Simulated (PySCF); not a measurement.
**Spinor energies of Ds(64+) (darmstadtium, charge +64)**

Start: [Kr] 4d10. Calculated with PySCF 2.14 in an even-tempered Gaussian basis (15 s from 12 bohr⁻², ratio 2.8; 14 p from 16 bohr⁻², ratio 2.8; 9 d from 16 bohr⁻², ratio 2.8; 3 f from 66 bohr⁻², ratio 3): generalised Hartree-Fock with the X2C-1e Hamiltonian and a Gaussian nucleus; one run each with spin-orbit coupling (SO) switched off, then screened by Boettger's factors.

```tsv
spinor shell	electrons	ε, spin-free (eV)	ε, screened SO (eV)	weight of nominal j (screened SO)	rms radius, screened SO (bohr)
1s1/2	2	-186765.8	-186494.7	1.000	0.0112
2s1/2	2	-40795.3	-40708.3	1.000	0.0460
2p1/2	2	-32120.4	-39643.9	1.000	0.0376
2p3/2	4	-32120.4	-29898.2	1.000	0.0498
3s1/2	2	-13604.9	-13576.5	1.000	0.118
3p1/2	2	-11241.1	-13083.3	1.000	0.111
3p3/2	4	-11241.1	-10667.7	1.000	0.134
3d3/2	4	-9698.4	-9947.4	1.000	0.115
3d5/2	6	-9698.4	-9519.2	1.000	0.120
4s1/2	2	-6102.7	-6093.1	1.000	0.244
4p1/2	2	-5254.6	-5865.0	1.000	0.241
4p3/2	4	-5254.6	-5061.5	1.000	0.282
4d3/2	4	-4651.3	-4734.6	1.000	0.264
4d5/2	6	-4651.3	-4590.9	1.000	0.274
```

| quantity | spin-free | screened SO |
| --- | --- | --- |
| E (hartree) | -41383.35377 | -41702.09776 |
| M_J | 0 | 0 |
| ⟨J²⟩ | 0.000 | 0.000 |
| ⟨L²⟩ | 0.000 | 0.579 |
| ⟨S²⟩ | 0.000 | 0.579 |

Breit and QED terms are absent; they matter most for the inner s and p1/2 levels.

Densities and radii are taken from the X2C orbitals without a picture-change correction, which distorts them close to the nucleus.

Without spin-orbit coupling the j labels of p, d and f shells carry no meaning; the spin-free column gives the mean over the occupied spinors of each nl shell.

Cost: two timed runs behind this took 10 s of wall time each, on one thread of Intel Xeon Platinum 8259CL. The hosts were shared, so the times are rough. Work shared with other runs, such as the integrals, isn't counted.
